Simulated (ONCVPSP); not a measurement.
## LDA (Perdew-Zunger) ONCV dataset for arsenic, scalar-relativistic all-electron reference.

- Element: arsenic (As)
- Generator: ONCVPSP 4.0.1
- Type: optimised norm-conserving Vanderbilt (ONCV)
- Functional: LDA (Perdew-Zunger)
- Relativity: scalar-relativistic
- Frozen core: [Ar] 3d10
- Valence charge: 5
- Reference configuration: 4s2 4p3
- Partial waves: 4s: rc 1.55 bohr, ncon 3, nbas 6, qcut 3.8 1/bohr, 2 projectors, debl 2.6 Ha; 4p: rc 2.15 bohr, ncon 3, nbas 7, qcut 3.5 1/bohr, 1 projector; d scattering state at 0.08 Ha: rc 1.85 bohr, ncon 3, nbas 6, qcut 5.7 1/bohr, 2 projectors, debl 1.3 Ha
- Local potential: polynomial inside 1.00 bohr (lpopt 4, dvloc0 0 Ha)
- Core correction: none

All-electron outer shells of the reference configuration (LDA (Perdew-Zunger), scalar-relativistic, ld1.x):

| shell | level (eV) | outermost node (bohr) | outermost maximum (bohr) |
| --- | --- | --- | --- |
| 3p | -133.41 | 0.22 | 0.52 |
| 3d | -40.89 | – | 0.47 |
| 4s | -14.70 | 0.73 | 1.61 |
| 4p | -5.35 | 0.78 | 1.97 |

(1) Estimate the cutoffs (Ha) at which the residual kinetic energy of the hardest occupied pseudo-wave falls to 1 and 0.1 mHa per electron.

(2) What does a ghost test show?

(3) Which valence shell sets the plane-wave cutoff?

(4) Tests: 4s2 4p2; 4s2 4p1; 4s2 4p0; 4s1 4p3. Which has the largest error in its energy relative to the reference configuration, and how large is it?

## Answers

(1) 19 Ha and 38 Ha. The cutoffs count occupied waves only; projector 2 of the d channel, the hardest unoccupied one, needs 58 Ha at the loose tolerance.

(2) Ghosts flagged at negative energy: d at -11.3 eV; GHOST(+) flagged for s at 91.4 eV. A true bound ghost makes a file unfit for plane-wave use.

(3) 4s: 19 Ha for 1 mHa per electron, against 3 Ha for 4p.

(4) 4s1 4p3, with +31 meV (all-electron minus pseudo) on +19.49 eV.

Run time: the ONCVPSP run behind this needed 2.4 s on one thread (processor not recorded).
